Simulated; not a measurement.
A structure relaxed at PBE0-D4/def2-TZVP, charge 0, multiplicity 1:

Cartesian coordinates in Å:
```
N 0.687 -1.978 0.609
C 0.213 -0.846 0.353
C 0.632 0.077 -0.782
Ge -0.727 1.283 -0.070
O -0.779 -0.193 1.031
H 0.230 -2.386 1.424
H 1.670 0.397 -0.710
H 0.451 -0.350 -1.767
H -2.062 1.464 -0.802
H -0.316 2.534 0.715
```

Give its formula and SMILES.

C2H5GeNO, `N=C1[CH2][GeH2][O]1`.

Point group (tolerance 0.08 Å, 0.16 Å for H)?

Cs.

Summarise the bond lengths by kind.

1 × C–N 1.254 Å; 1 × H–N 1.019 Å; 1 × C–C 1.522 Å; 1 × C–O 1.367 Å; 1 × C–Ge 1.951 Å; 2 × C–H 1.089 Å; 1 × Ge–O 1.843 Å; 2 × Ge–H 1.533 Å.

Program: an electronic-structure code.

Wall time of a run on this molecule (10 atoms): PBE0-D4/def2-TZVP relaxation, 31 s. It ran on 4 threads of Arm Neoverse V1. The host was shared, so the time is rough. The program was a development build.
